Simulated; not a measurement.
The numbers below are computed, except where a source is named.
All-electron atom: Bk77+ in [Ar] 3d2. Code: a radial shooting solver on a logarithmic mesh with Libxc functionals. Model: Dirac Kohn-Sham, relativistic LDA (MacDonald-Vosko exchange, VWN5 correlation), spin-unpolarised, spherical densities, finite nucleus; open shells fill j = l - 1/2 first; Fermi nuclear charge, rms radius 5.82 fm (estimated from 0.836 A^(1/3) + 0.57 fm).

Normalised radial functions P(r) = r R(r) (large component), r in bohr:

| r | 2p1/2 | 2p3/2 | 3p1/2 |
|---|---|---|---|
| 0.001227 | 0.3061 | 0.0375 | 0.1693 |
| 0.001511 | 0.3692 | 0.0546 | 0.2042 |
| 0.001875 | 0.4505 | 0.0804 | 0.2491 |
| 0.002327 | 0.5523 | 0.1178 | 0.3052 |
| 0.002888 | 0.6803 | 0.1719 | 0.3755 |
| 0.003585 | 0.8414 | 0.2491 | 0.4637 |
| 0.004449 | 1.0436 | 0.3582 | 0.5737 |
| 0.005521 | 1.2957 | 0.5101 | 0.7094 |
| 0.006853 | 1.6059 | 0.7177 | 0.8742 |
| 0.008505 | 1.9801 | 0.9947 | 1.0684 |
| 0.01047 | 2.4008 | 1.3386 | 1.2792 |
| 0.013 | 2.8894 | 1.7817 | 1.5094 |
| 0.01613 | 3.4028 | 2.3059 | 1.7237 |
| 0.02002 | 3.8896 | 2.8827 | 1.8756 |
| 0.02484 | 4.2735 | 3.4529 | 1.8970 |
| 0.03083 | 4.4605 | 3.9238 | 1.7048 |
| 0.03827 | 4.3611 | 4.1790 | 1.2199 |
| 0.0475 | 3.9262 | 4.1091 | 0.4067 |
| 0.05895 | 3.1873 | 3.6614 | -0.6753 |
| 0.07258 | 2.3088 | 2.9219 | -1.7902 |
| 0.09007 | 1.4122 | 1.9972 | -2.7224 |
| 0.1118 | 0.7089 | 1.1364 | -3.1126 |
| 0.1387 | 0.2786 | 0.5156 | -2.8228 |
| 0.1722 | 0.0808 | 0.1769 | -2.0229 |
| 0.2137 | 0.0161 | 0.0429 | -1.1123 |
| 0.2652 | 0.0020 | 0.0068 | -0.4474 |
| 0.3292 | 0.0001 | 0.0006 | -0.1233 |
| 0.4086 | 0.0000 | 0.0000 | -0.0214 |

2p1/2: eigenvalue -30654 eV, 0 radial nodes, <r> = 0.0417 bohr, 90 % of the charge inside 0.0711 bohr. 2p3/2: eigenvalue -25680 eV, 0 radial nodes, <r> = 0.0524 bohr, 90 % of the charge inside 0.0850 bohr. 3p1/2: eigenvalue -11881.9 eV, 1 radial node at r = 0.0518 bohr, <r> = 0.121 bohr, 90 % of the charge inside 0.182 bohr.

Cost: the calculation behind this took 0.05 s of wall time on one thread (processor not recorded).
